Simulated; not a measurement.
Isoelectronic series with 29 electrons, each ion in its NIST ground configuration. Method: Dirac Kohn-Sham, PBE, spin-unpolarised, spherical densities, finite nucleus; Fermi nuclear charge, rms radius of each element as measured or else 0.836 A^(1/3) + 0.57 fm; computed with a radial shooting solver on a logarithmic mesh with Libxc functionals. Total energies (hartree) and mean radii <r> (bohr):

ion    configuration  E (hartree)   4s1/2   3d5/2   3d3/2
Tl52+  [Ar] 3d10 4s1  -18211.9128  0.3422  0.1590  0.1545
Bi54+  [Ar] 3d10 4s1  -19279.8023  0.3303  0.1542  0.1497
At56+  [Ar] 3d10 4s1  -20386.7697  0.3190  0.1497  0.1450
Fr58+  [Ar] 3d10 4s1  -21533.6418  0.3082  0.1454  0.1407
Ac60+  [Ar] 3d10 4s1  -22722.6056  0.2981  0.1414  0.1365
Pa62+  [Ar] 3d10 4s1  -23954.5230  0.2884  0.1376  0.1326
Np64+  [Ar] 3d10 4s1  -25231.0964  0.2792  0.1340  0.1289
Am66+  [Ar] 3d10 4s1  -26553.4484  0.2704  0.1305  0.1254
Bk68+  [Ar] 3d10 4s1  -27925.7197  0.2619  0.1272  0.1220
Es70+  [Ar] 3d10 4s1  -29347.8334  0.2539  0.1241  0.1188
Md72+  [Ar] 3d10 4s1  -30822.8289  0.2461  0.1211  0.1157
Lr74+  [Ar] 3d10 4s1  -32353.2030  0.2386  0.1183  0.1128
Db76+  [Ar] 3d10 4s1  -33942.5825  0.2315  0.1156  0.1099
Bh78+  [Ar] 3d10 4s1  -35593.8096  0.2245  0.1130  0.1072
Mt80+  [Ar] 3d10 4s1  -37309.7933  0.2178  0.1105  0.1047

Timing: 15 timed runs behind this took 0.11 to 0.12 s of wall time each (median 0.11 s), on one thread (processor not recorded).
